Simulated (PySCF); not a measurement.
Mean harmonic wavenumber (cm⁻¹) of eight silicon and germanium compounds: PBE-D3(BJ) beside B3LYP-D3(BJ), computed with PySCF for isolated molecules in the bases named; differences from unrounded values. The eight are the first of their class met in an unordered collection, after screening for sound electronic states; none was chosen by its value. Each level has its own optimised geometry.

```csv
molecule,basis,B3LYP-D3(BJ),PBE-D3(BJ),difference
"CH5ClFNSi, SMILES NC[Si@H](F)Cl",def2-SVP,1248,1215,-33
"CH8ClFSi3, SMILES F[Si@H]([Si@@H](Cl)C)[SiH3]",def2-SVP,1029,998,-31
"CH10FNSi3, SMILES C[Si@H](N[SiH3])[SiH2]F",def2-SVP,1123,1089,-34
"C₂H₈F₂Si₂, SMILES FC(F)C[SiH2][SiH3]",def2-SVP,1130,1095,-35
"C₂H₁₂OSi₃, SMILES [Si@H](OC)([SiH3])C[SiH3]",def2-SVP,1171,1136,-35
"Si(H)2(OMe)(PH2) (CH₇OPSi), SMILES O([SiH2]P)C",def2-SVP,1251,1214,-38
"C₂H₆N₂OSi, SMILES N(=C=O)[SiH2]NC",def2-SVP,1256,1220,-36
"B(OH)(OMe)(SiH3) (CH₇BO₂Si), SMILES OB([SiH3])OC",def2-SVP,1263,1227,-37
```

PBE-D3(BJ) lies below B3LYP-D3(BJ) in 8 and above it in 0 of the eight; the mean signed difference is -35 and the largest -38 cm⁻¹.
